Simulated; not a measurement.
Values are calculated unless marked as measured or tabulated.
All-electron atom: At IV in [Hg] 6p2. Code: a radial shooting solver on a logarithmic mesh with Libxc functionals. Model: Dirac Kohn-Sham, PBE, spin-unpolarised, spherical densities, finite nucleus; open shells are shared between the two j in proportion to 2j + 1; Fermi nuclear charge, rms radius 5.5391 fm.

Normalised radial functions P(r) = r R(r) (large component), r in bohr:

r           5d3/2    5d5/2    6p3/2
0.000927   0.0000   0.0000   0.0007
0.001079   0.0000   0.0000   0.0009
0.001246   0.0001   0.0000   0.0012
0.001451   0.0001   0.0000   0.0015
0.001689   0.0001   0.0000   0.0020
0.001966   0.0002   0.0001   0.0027
0.002271   0.0002   0.0001   0.0035
0.002644   0.0003   0.0001   0.0046
0.003078   0.0005   0.0002   0.0060
0.003555   0.0007   0.0003   0.0077
0.004138   0.0010   0.0005   0.0100
0.004817   0.0014   0.0008   0.0130
0.005564   0.0020   0.0011   0.0165
0.006477   0.0028   0.0017   0.0212
0.00754    0.0041   0.0027   0.0269
0.008778   0.0059   0.0040   0.0340
0.01014    0.0084   0.0059   0.0421
0.0118     0.0120   0.0088   0.0521
0.01374    0.0172   0.0130   0.0636
0.01587    0.0241   0.0187   0.0758
0.01847    0.0341   0.0272   0.0895
0.0215     0.0478   0.0391   0.1032
0.02483    0.0652   0.0545   0.1150
0.02891    0.0893   0.0762   0.1245
0.03366    0.1202   0.1045   0.1284
0.03918    0.1586   0.1404   0.1240
0.04525    0.2016   0.1815   0.1096
0.05268    0.2526   0.2311   0.0815
0.06133    0.3055   0.2841   0.0393
0.07083    0.3515   0.3319  -0.0117
0.08245    0.3862   0.3713  -0.0717
0.09599    0.3947   0.3874  -0.1284
0.1109     0.3663   0.3690  -0.1668
0.1291     0.2873   0.3023  -0.1775
0.1502     0.1536   0.1812  -0.1468
0.1749    -0.0272   0.0107  -0.0722
0.202     -0.2208  -0.1783   0.0288
0.2352    -0.4120  -0.3725   0.1428
0.2738    -0.5433  -0.5161   0.2296
0.3162    -0.5719  -0.5640   0.2549
0.3681    -0.4745  -0.4918   0.2015
0.4285    -0.2477  -0.2900   0.0702
0.4948     0.0565  -0.0039  -0.0972
0.5761     0.4154   0.3463  -0.2689
0.6707     0.7448   0.6795  -0.3790
0.7807     0.9824   0.9324  -0.3841
0.9017     1.0877   1.0589  -0.2786
1.05       1.0677   1.0631  -0.0694
1.222      0.9392   0.9549   0.1942
1.411      0.7580   0.7861   0.4411
1.643      0.5494   0.5825   0.6469
1.913      0.3598   0.3908   0.7600
2.209      0.2178   0.2425   0.7685
2.572      0.1137   0.1303   0.6842
2.994      0.0516   0.0611   0.5375
3.485      0.0200   0.0245   0.3719
4.025      0.0069   0.0088   0.2312
4.686      0.0018   0.0024   0.1200
5.455      0.0004   0.0005   0.0520
6.3        0.0001   0.0001   0.0195
7.334      0.0000   0.0000   0.0056

5d3/2: eigenvalue -71.827 eV, 2 radial nodes at r = 0.171, 0.483 bohr, <r> = 1.09 bohr, 90 % of the charge inside 1.62 bohr. 5d5/2: eigenvalue -67.865 eV, 2 radial nodes at r = 0.176, 0.496 bohr, <r> = 1.13 bohr, 90 % of the charge inside 1.67 bohr. 6p3/2: eigenvalue -31.172 eV, 4 radial nodes at r = 0.0687, 0.194, 0.456, 1.09 bohr, <r> = 2.32 bohr, 90 % of the charge inside 3.33 bohr.

Cost: the run behind this took 0.17 s of wall time on one thread (processor not recorded).
